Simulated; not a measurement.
The numbers below are computed, except where a source is named.
Gd V, configuration [Kr] 4d10 4f6 5s1 5p6 5d1 (not the ground configuration).

Code: a radial shooting solver on a logarithmic mesh with Libxc functionals. Model: Dirac Kohn-Sham, LDA (Slater exchange, Perdew-Wang correlation), spin-unpolarised, spherical densities, finite nucleus; open shells fill j = l - 1/2 first; Fermi nuclear charge, rms radius 5.1569 fm.

Energy parts (eV):
total: -306583.54
kinetic: 334194.90
electron-nucleus: -750358.28
Hartree: 116121.74
exchange-correlation: -6541.90

Orbitals (lengths in bohr, moments of r in powers of bohr; <r^-3> diverges for s and p1/2):
| orbital | occ. | eigenvalue (eV) | <r^-3> | small-component weight |
|---|---|---|---|---|
| 1s1/2 | 2 | -50045.30 | - | 5.68e-02 |
| 2s1/2 | 2 | -8302.550 | - | 1.25e-02 |
| 2p1/2 | 2 | -7889.986 | - | 1.26e-02 |
| 2p3/2 | 4 | -7195.009 | 9895 | 1.17e-02 |
| 3s1/2 | 2 | -1879.951 | - | 3.97e-03 |
| 3p1/2 | 2 | -1700.569 | - | 3.91e-03 |
| 3p3/2 | 4 | -1558.095 | 2096 | 3.65e-03 |
| 3d3/2 | 4 | -1246.838 | 352.3 | 3.54e-03 |
| 3d5/2 | 6 | -1215.772 | 313.2 | 3.46e-03 |
| 4s1/2 | 2 | -418.3244 | - | 1.27e-03 |
| 4p1/2 | 2 | -348.4079 | - | 1.20e-03 |
| 4p3/2 | 4 | -316.3499 | 472.4 | 1.11e-03 |
| 4d3/2 | 4 | -200.7401 | 67.78 | 9.43e-04 |
| 4d5/2 | 6 | -194.9084 | 59.44 | 9.19e-04 |
| 5s1/2 | 1 | -93.9208 | - | 3.01e-04 |
| 5p1/2 | 2 | -73.3045 | - | 2.51e-04 |
| 5p3/2 | 4 | -68.1063 | 76.39 | 2.29e-04 |
| 4f5/2 | 6 | -57.7585 | 9.060 | 5.82e-04 |
| 4f7/2 | 0 | -56.9232 | 8.768 | 5.73e-04 |
| 5d3/2 | 1 | -39.5096 | 7.327 | 1.40e-04 |
| 5d5/2 | 0 | -38.8863 | 6.428 | 1.36e-04 |
| 6s1/2 | 0 | -32.9506 | - | 8.03e-05 |
| 6p1/2 | 0 | -27.0212 | - | 6.72e-05 |
| 6p3/2 | 0 | -25.8479 | 17.60 | 6.35e-05 |
| 6d3/2 | 0 | -17.5210 | 1.924 | 4.35e-05 |
| 6d5/2 | 0 | -17.3560 | 1.708 | 4.28e-05 |
| 5f5/2 | 0 | -17.1381 | 0.5092 | 4.99e-05 |
| 5f7/2 | 0 | -17.0920 | 0.5031 | 4.98e-05 |

The highest occupied level is 5d3/2 at -39.510 eV. The configuration is held as typed, so some empty levels lie below it. The density falls to 0.001 e/bohr^3 at r = 3.28 bohr.

The run behind this took 0.16 s on one thread (processor not recorded).
